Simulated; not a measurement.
The numbers below are computed, except where a source is named.
Correlation energies from several functionals, in hartree. Species: Sb4+ [Kr] 4d10 5s1; Sr+ [Kr] 5s1; Rg [Rn] 5f14 6d10 7s1. Level of theory: non-relativistic Kohn-Sham, PBE, spin-polarised, spherical densities, point nucleus (a radial shooting solver on a logarithmic mesh with Libxc functionals). Every spin shell is full or empty, so the densities are truly spherical. Functionals are evaluated on that one density, not self-consistently.

| functional | Sb4+ | Sr+ | Rg |
|---|---|---|---|
| PW92 | -4.6719 | -3.4029 | -12.087 |
| Wigner | -2.5232 | -1.9392 | -6.0209 |
| PBEsol | -2.9291 | -2.0856 | -8.1628 |
| P86 | -2.9328 | -2.0802 | -8.2115 |
| PW91 | -2.8055 | -1.9817 | -7.8488 |
| AM05 | -4.3580 | -3.1478 | -11.469 |
| OP (B88) | -2.3927 | -1.7459 | -6.1180 |
| revTPSS | -2.6194 | -1.8535 | -7.3933 |
| r2SCAN | -2.5881 | -1.8421 | -7.4001 |
| Tao-Mo | -2.5065 | -1.7465 | -7.2214 |

Time and hardware: 3 timed runs behind this needed 0.3 to 0.51 s of wall time each, on one thread (processor not recorded).
